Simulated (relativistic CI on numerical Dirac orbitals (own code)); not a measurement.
Electric-dipole lines of Hs4+

These numbers are calculated, not measured: Dirac-Coulomb-Breit CI, separate exchange-only KLI orbitals for each configuration, a model potential for QED, valence Slater integrals scaled by 0.85, P86 correlation energy added to each configuration (own radial code, finite nucleus).

Configuration list (outside the closed core [Xe] 4f14 5d10 5f14 6s2): 6p6.6d4, 6p6.6d3.7s, 6p6.6d3.7p, 6p6.6d3.6f, 6p6.6d2.7s.7p, 6p6.6d3.7d, 6p6.6d3.8s, 6p6.6d3.8p, 6p5.6d5, 6p6.6d2.6f.7s, 6p6.6d3.8d, 6p6.6d3.7f, 6p6.6d2.7s2, 6p6.6d.7s2.7p, 6p6.6d.6f.7s2, 6p6.6d.7s2.7d, 6p6.6d.7s2.8s, 6p6.6d.7s2.8p, 6p6.6d2.7s.8s, 6p6.6d.7s.7p.8s, 6p6.6d.6f.7s.8s, 6p6.6d.7s.7d.8s, 6p6.6d.7s.8s2, 6p6.6d.7s.8s.8p, 6p6.6d2.7p2, 6p6.6d.7s.7p2, 6p6.6d.7p3, 6p6.6d.6f.7p2, 6p6.6d.7p2.7d, 6p6.6d.7p2.8s, 6p6.6d.7p2.8p. Double excitations out of closed p, d and f shells are left out; levels of such configurations are missing from the list, as are those of other unlisted configurations, and high levels can miss mixing partners.

```csv
λ vac (Å),Lower,Upper,A (s⁻¹),gf,Branching (%)
766.94,6p6.6d4 1I_6 [30],6p6.6d3.7p 1H°_5 [197],3.30e+09,3.20e+00,45.5
773.52,6p6.6d3.7s 3G_5 [24],6p6.6d2.7s.7p 3G°_4 [175],3.12e+09,2.52e+00,60.8
776.28,6p6.6d4 3H_4 [10],6p6.6d3.7p 3D°_3 [139],1.45e+09,9.19e-01,22.9
782.37,6p6.6d4 3H_5 [13],6p6.6d3.7p 3G°_4 [149],2.44e+09,2.01e+00,28.7
784.90,6p6.6d4 1I_6 [30],6p6.6d3.7p 3H°_6 [191],2.43e+09,2.92e+00,39.5
789.04,6p6.6d4 3H_6 [16],6p6.6d3.7p 3G°_5 [152],3.56e+09,3.66e+00,41.9
789.85,6p6.6d3.7s 3G_5 [24],6p6.6d3.7p 5D°_4 [168],2.00e+09,1.69e+00,28.6
801.44,6p6.6d4 3F_4 [4],6p6.6d3.7p 3G°_3 [116],1.30e+09,8.73e-01,29.9
810.11,6p6.6d4 3F_4 [4],6p6.6d3.7p 3G°_3 [113],1.19e+09,8.16e-01,23.9
820.65,6p6.6d3.7s 5F_3 [19],6p6.6d3.7p 3F°_3 [148],2.33e+09,1.64e+00,30.4
836.35,6p6.6d3.7s 5F_1 [6],6p6.6d3.7p 5F°_2 [119],1.37e+09,7.17e-01,19.3
847.33,6p6.6d3.7s 3G_5 [24],6p6.6d3.7p 3G°_5 [152],2.14e+09,2.54e+00,25.2
852.73,6p6.6d3.7s 5F_4 [21],6p6.6d3.7p 3G°_4 [149],2.75e+09,2.70e+00,32.4
853.59,6p6.6d3.7s 5F_3 [14],6p6.6d3.7p 5F°_4 [130],1.42e+09,1.40e+00,26.1
857.62,6p6.6d3.7s 5F_1 [6],6p6.6d3.7p 5D°_1 [112],3.92e+09,1.30e+00,59.5
862.00,6p6.6d3.7s 5F_4 [21],6p6.6d3.7p 5G°_5 [146],2.37e+09,2.90e+00,42.7
866.99,6p6.6d3.7s 5F_2 [9],6p6.6d3.7p 5F°_2 [119],2.11e+09,1.19e+00,29.9
873.02,6p6.6d3.7s 3G_5 [24],6p6.6d3.7p 3H°_6 [144],3.18e+09,4.72e+00,65.7
880.41,6p6.6d4 5D_2 [3],6p6.6d3.7p 5P°_2 [95],9.37e+08,5.44e-01,36.4
897.05,6p6.6d3.7s 3H_5 [42],6p6.6d3.7p 5G°_6 [173],3.44e+09,5.39e+00,72.2
898.18,6p6.6d3.7s 3H_6 [50],6p6.6d3.7p 3I°_7 [194],3.79e+09,6.87e+00,98.8
918.01,6p6.6d4 3H_5 [13],6p6.6d3.7p 3G°_5 [118],9.29e+08,1.29e+00,30.8
923.36,6p6.6d3.7s 3H_4 [35],6p6.6d2.7s.7p 3H°_4 [156],2.29e+09,2.64e+00,43.1
931.48,6p6.6d4 5D_1 [2],6p6.6d3.7p 3D°_2 [88],8.42e+08,5.48e-01,36.9
931.87,6p6.6d4 3H_4 [10],6p6.6d3.7p 3H°_4 [105],1.43e+09,1.67e+00,44.3
959.26,6p6.6d4 3F_4 [4],6p6.6d3.7p 3F°_4 [93],1.58e+09,1.97e+00,54.5
960.70,6p6.6d4 3H_6 [16],6p6.6d3.7p 3I°_6 [111],9.83e+08,1.77e+00,46.2
967.98,6p6.6d4 5D_2 [3],6p6.6d3.7p 5D°_3 [89],8.27e+08,8.13e-01,36.3
977.05,6p6.6d4 3P_0 [1],6p6.6d3.7p 3D°_1 [73],1.37e+09,5.87e-01,61.2
1027.2,6p6.6d4 3F_4 [4],6p6.6d3.7p 3G°_5 [87],3.58e+08,6.23e-01,30.6
```

Terms are leading LS components. Brackets give the number of a level in order of energy, since labels repeat. The list gives strong lines, with weight on those to low levels, without lines whose two gauges differ by over a factor of 2.5, among the lowest 200 of 2824 levels, so that lines to higher ones, which can be the strongest, are missing. Levels whose partners in the same complex of configurations lie outside the list can be far off, and so can their lines. Rates are taken at the computed energies, electric ones in the length gauge.

At this charge configurations can still be misplaced by up to about 7 % of their energy. Levels and lines within the n = 5 or 6 shells can be off by up to 10 % or somewhat more, and those that change n by about 2 %, since core polarisation is missing.

LS names give the leading component of a level, which can be under half, so a name can repeat, a term be missing and a line seem to break the LS rules.

Cost: the calculation behind this took 4.7 s of wall time on one thread of Intel Xeon 6975P-C (Granite Rapids). The host was shared with other jobs, which can slow a run.
